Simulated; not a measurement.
C4H10BrIn⁺, that is InEt2Br with one electron fewer. Charge 1, multiplicity 2. Geometry PBE0-D4/def2-SVP; atoms count from 1.

```xyz
16

In    0.6609    0.2096    0.0128
C    -1.1736    1.5694   -0.2148
C    -0.7786    2.9583    0.1683
H    -1.9083    1.0670    0.4293
H    -1.3832    1.3968   -1.2819
H    -1.6639    3.6059   -0.0053
H    -0.5224    3.0660    1.2322
H     0.0314    3.3743   -0.4485
C    -0.0613   -1.9613    0.1990
C     1.0699   -2.8653   -0.1681
H    -0.9362   -1.9659   -0.4657
H    -0.3565   -1.9522    1.2598
H     0.7152   -3.9063   -0.0138
H     1.3656   -2.7945   -1.2247
H     1.9572   -2.7459    0.4706
Br    2.9838    0.9438    0.0509
```

In the def2 sets In takes a core potential; there is no spin–orbit coupling.

(1) Estimate the Mulliken populations from the PBE0/def2-TZVP orbitals of the program.

(2) Where does the spin sit?

(3) And the Mayer bond orders between heavy atoms (over 0.3)?

Answers

(1) 
```json
{"atom": "In1", "charge (e)": "0.73", "spin (α − β)": "0.04"}
{"atom": "C2", "charge (e)": "-0.31", "spin (α − β)": "0.42"}
{"atom": "C3", "charge (e)": "-0.37", "spin (α − β)": "0.00"}
{"atom": "H4", "charge (e)": "0.19", "spin (α − β)": "-0.01"}
{"atom": "H5", "charge (e)": "0.19", "spin (α − β)": "0.00"}
{"atom": "H6", "charge (e)": "0.20", "spin (α − β)": "0.06"}
{"atom": "H7", "charge (e)": "0.17", "spin (α − β)": "0.01"}
{"atom": "H8", "charge (e)": "0.17", "spin (α − β)": "0.01"}
{"atom": "C9", "charge (e)": "-0.31", "spin (α − β)": "0.42"}
{"atom": "C10", "charge (e)": "-0.37", "spin (α − β)": "0.00"}
{"atom": "H11", "charge (e)": "0.19", "spin (α − β)": "-0.01"}
{"atom": "H12", "charge (e)": "0.19", "spin (α − β)": "0.00"}
{"atom": "H13", "charge (e)": "0.20", "spin (α − β)": "0.06"}
{"atom": "H14", "charge (e)": "0.17", "spin (α − β)": "0.01"}
{"atom": "H15", "charge (e)": "0.17", "spin (α − β)": "0.01"}
{"atom": "Br16", "charge (e)": "-0.21", "spin (α − β)": "0.00"}
```
Mulliken values depend strongly on the basis.

(2) Summed by element: In 0.04, C 0.84, H 0.12, Br 0.00, of 1 unpaired in all. Largest on single atoms: C9 0.42, C2 0.42, H13 0.06.

(3) In1–C2 0.69 (2.29 Å); In1–C9 0.69 (2.30 Å); In1–Br16 1.13 (2.44 Å); C2–C3 1.06 (1.49 Å); C9–C10 1.06 (1.49 Å).
